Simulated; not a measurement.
Intended: CHOS, charge +1, singlet, at a GFN2-xTB geometry, WB97X/pcseg-1.

The program was given this input:
Input:
```yaml
crystal:
  periodic: [false, false, false]
  atoms:
    - {symbol: O, position_ang: [3.13588553, -0.79360857, 0.39249939]}
    - {symbol: C, position_ang: [1.08320899, -0.29043469, 0.15739907]}
    - {symbol: S, position_ang: [-1.80556358, 0.55549132, -0.35789189]}
    - {symbol: H, position_ang: [-2.69732105, -0.79638447, 1.64188057]}
basis:
  gaussian:
    orbitals: pcseg-1.json
hamiltonian:
  xc: {name: wB97X}
total_charge: 1
```
The basis file holds pcseg-1 in the JSON format of the Basis Set Exchange.

It wrote (shortened):

```
Functional definition: wB97X
503 factors; integrals over basis functions are off by at most 4.3e-4 eV
128 factors; integrals over basis functions are off by at most 3.0e-5 eV
mean field evaluation 1: about -13867.3629 eV, gradient 1.1e2 eV
mean field evaluation 2: about -13514.9543 eV, gradient 1.9e2 eV
mean field evaluation 4: about -13890.0421 eV, gradient 7.4e1 eV
mean field evaluation 8: about -13890.0416 eV, gradient 7.4e1 eV
mean field evaluation 16: about -13903.9651 eV, gradient 1.9e0 eV
mean field evaluation 32: about -13903.6777 eV, gradient 1.4e0 eV
mean field evaluation 64: about -13904.5769 eV, gradient 9.9e-1 eV
mean field -13904.59584978 eV, -510.9844726059 hartree, gradient 2.0e-5 eV, S^2 0.000000; 7 other end points of the search recorded, 0 dependent functions left out
reference -13904.59582460 eV, -510.9844716805 hartree; 15, 15 occupied and 36, 36 virtual orbitals, 503 factors
Total energy: -13904.59582460 eV, -510.9844716805 hartree
```

Problem. Diagnose this run.

Solution. Coordinates in bohr were typed under position_ang. The run ends without an error, but with the wrong result: -510.98447 Eh against -511.70067 Eh for the correct input (449.4 kcal/mol). Mend: convert them to ångström.
Input:
```diff
   atoms:
-    - {symbol: O, position_ang: [3.13588553, -0.79360857, 0.39249939]}
-    - {symbol: C, position_ang: [1.08320899, -0.29043469, 0.15739907]}
-    - {symbol: S, position_ang: [-1.80556358, 0.55549132, -0.35789189]}
-    - {symbol: H, position_ang: [-2.69732105, -0.79638447, 1.64188057]}
+    - {symbol: O, position_ang: [1.65943916, -0.41995957, 0.20770173]}
+    - {symbol: C, position_ang: [0.57320951, -0.15369142, 0.08329200]}
+    - {symbol: S, position_ang: [-0.95546310, 0.29395335, -0.18938823]}
+    - {symbol: H, position_ang: [-1.42736083, -0.42142851, 0.86884578]}
 basis:
```
